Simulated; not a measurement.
The astatine ion At4+, configuration [Xe] 4f14 5d10 6s1 6p1 7s1 (not the ground configuration). Method: Dirac Kohn-Sham, PBE, spin-unpolarised, spherical densities, finite nucleus; open shells are shared between the two j in proportion to 2j + 1; Fermi nuclear charge, rms radius 5.5391 fm; computed with a radial shooting solver on a logarithmic mesh with Libxc functionals.

X-ray form factor f0, the Fourier transform of the density (f0(0) = 81):

sin(theta)/lambda (1/angstrom),f0 (electrons)
0.05,80.115
0.1,77.807
0.15,74.737
0.2,71.334
0.25,67.760
0.3,64.118
0.4,57.114
0.5,51.010
0.6,45.900
0.8,37.954
1,31.878
1.25,25.836
1.5,21.272
2,15.936

Run time: the run behind this took 0.2 s of wall time on one thread (processor not recorded).
